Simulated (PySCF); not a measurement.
Ti(CH2SiH3)4, C₄H₂₀Si₄Ti (singlet state).
SMILES: `[SiH3][CH2][Ti]([CH2][SiH3])([CH2][SiH3])[CH2][SiH3]`

The closed-shell ground state was solved at several levels (PySCF, density fitting, gas phase, non-relativistic). Geometry: PBE0-D3(BJ)/def2-SVP; no solvent, vibrations or thermal averaging.

```tsv
level	basis functions	total energy (Eh)	HOMO (eV)	LUMO (eV)	gap (eV)	dipole (D)
wB97X-D/def2-SVPD	370	-2171.2272	-9.72	-0.12	9.60	0.05
B3LYP/pcSseg-1 (pcSseg-2 on Ti)	337	-2171.9495	-7.59	-2.20	5.39	0.05
PBE/pcSseg-1 (pcSseg-2 on Ti)	337	-2170.7657	-6.53	-3.17	3.36	0.05
```

(1) Estimate the row for PBE0/pcSseg-1 (pcSseg-2 on Ti), a basis of 337 functions; the other rows only guide the guess.

(2) Over all these levels, which gives the widest orbital gap and which the narrowest?

(3) In the pcSseg-1 (pcSseg-2 on Ti) basis, how does the gap go with the fixed share of exact exchange?

(4) How far do the dipole and the HOMO energy spread over the levels?

Answers

(1) Total energy -2170.9154 Eh, HOMO -7.85 eV, LUMO -1.95 eV, gap 5.90 eV, dipole 0.05 D.

(2) wB97X-D/def2-SVPD (range-separated hybrid) has the widest, 9.60 eV, and PBE/pcSseg-1 (pcSseg-2 on Ti) (GGA) the narrowest, 3.36 eV. Functional and basis both differ between the two, so the spread mixes both effects.

(3) PBE (0 %) 3.36 eV; B3LYP (20 %) 5.39 eV; PBE0 (25 %) 5.90 eV. Each rise in the share widens the gap here.

(4) The dipole runs from 0.05 to 0.05 D (mean 0.05 D) and the HOMO from -9.72 to -6.53 eV.

wB97X-D is run here without its empirical dispersion term; that term would change no orbital, density or response property at a fixed geometry.

Wall times with 29 atoms in the input: B3LYP/pcSseg-1 Ti:pcSseg-2 NMR shielding, 3.3 min; PBE/pcSseg-1 Ti:pcSseg-2 NMR shielding, 3.8 min; PBE0/pcSseg-1 Ti:pcSseg-2 NMR shielding, 4.5 min; TDDFT wB97X-D/def2-SVPD, 6.3 min. They ran on 2 threads of Intel Xeon Platinum 8259CL. The times give a sense of scale, and aren't a controlled comparison. The hosts were shared, so the times are rough.
